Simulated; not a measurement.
**A basis-limit estimate, worked out**

An elementary step of CCl4F3Si, doublet (SiCl₄ ([Cl][Si]([Cl])([Cl])[Cl]) + CF₃ ([F][C]([F])[F]) → CClF₃ ([F][C]([F])([F])[Cl]) + SiCl₃ ([Cl][Si]([Cl])[Cl]); bonds formed: Cl1–C6; bonds broken: Cl1–Si2). “Start” is the structure reached by relaxing down from the saddle towards the reactants; PBE0-D4/def2-TZVP structures. The saddle:

| atom | x (Å) | y (Å) | z (Å) |
| --- | --- | --- | --- |
| Cl1 | 0.0570 | 0.0042 | 0.3210 |
| Si2 | -0.3374 | 0.0456 | -2.1321 |
| Cl3 | -0.1290 | -1.8413 | -2.8618 |
| Cl4 | -2.2219 | 0.7246 | -2.4846 |
| Cl5 | 1.0229 | 1.2829 | -3.0018 |
| C6 | 0.3531 | -0.0456 | 2.2247 |
| F7 | 1.2943 | -0.9249 | 2.4858 |
| F8 | -0.7658 | -0.3932 | 2.8199 |
| F9 | 0.7267 | 1.1477 | 2.6288 |

Program: an electronic-structure code. Basis: def2-TZVPP and def2-QZVPP. Cores are frozen in the correlated methods; orbitals are unrestricted.

Energies in eV:

| quantity | saddle | start |
| --- | --- | --- |
| Hartree–Fock, triple zeta (X = 3) | -67032.91814 | -67035.08778 |
| Hartree–Fock, quadruple zeta (X = 4) | -67034.95517 | -67037.11595 |
| MP2 correlation, X = 3 | -47.91003 | -47.24972 |
| MP2 correlation, X = 4 | -52.60271 | -51.92333 |
| CCSD(T) correlation, X = 3 | -51.63953 | -50.86404 |

**Question.** Work out the barrier at the basis limit: extrapolate Hartree–Fock as E(X) = E∞ + A exp(−7.88 √X) and the MP2 correlation as E(X) = E∞ + B X^−2.97 (the exponents that Neese and Valeev fitted for def2-TZVPP and QZVPP), then add CCSD(T) − MP2 in triple zeta.

**Answer.** Each step is linear, so take the differences first (saddle − start): Hartree–Fock 2.16964 (X = 3) and 2.16078 (X = 4); MP2 correlation -0.66031 and -0.67938; CCSD(T) correlation -0.77549.
Two points give E∞ = E(4) + w [E(4) − E(3)], with w = 1/(exp(7.88 (2 − √3)) − 1) = 0.1377 for Hartree–Fock and w = 1/((4/3)^2.97 − 1) = 0.7407 for the correlation.
Hartree–Fock: 2.16078 + 0.1377 × (-0.00886) = 2.1596 eV.
MP2 correlation: -0.67938 + 0.7407 × (-0.01907) = -0.6935 eV.
CCSD(T) − MP2: -0.77549 − (-0.66031) = -0.1152 eV.
Sum: 2.1596 + (-0.6935) + (-0.1152) = 1.3509 eV, or 31.15 kcal/mol. Plain CCSD(T) in triple zeta gives 1.3941 eV, so the larger basis shifts the result by -0.0432 eV.

No T1 diagnostic of these runs exceeds 0.015. ⟨S²⟩ of the unrestricted Hartree–Fock references: 0.75 to 0.82 (a pure state has 0.75). The unrestricted reference is spin-contaminated, which hurts MP2 most.

Radical steps of this kind take place in plasma deposition and etching.

Labels in which every atom is bracketed show which atoms are joined, not bond orders.

For scale, one of the runs: CCSD(T)/def2-TZVPP, 334 basis functions, launched by `dft run in.yaml --threads 4 --pin off --events-out ev --progress --plain --max-ram 66560MiB --backend cuda --devices 0, --max-vram 37GiB`. Hardware: 4 CPU threads of an AMD EPYC 7R13 and a share of one NVIDIA H100, shared host. Wall time 74 s; peak host memory 0.92 GiB.
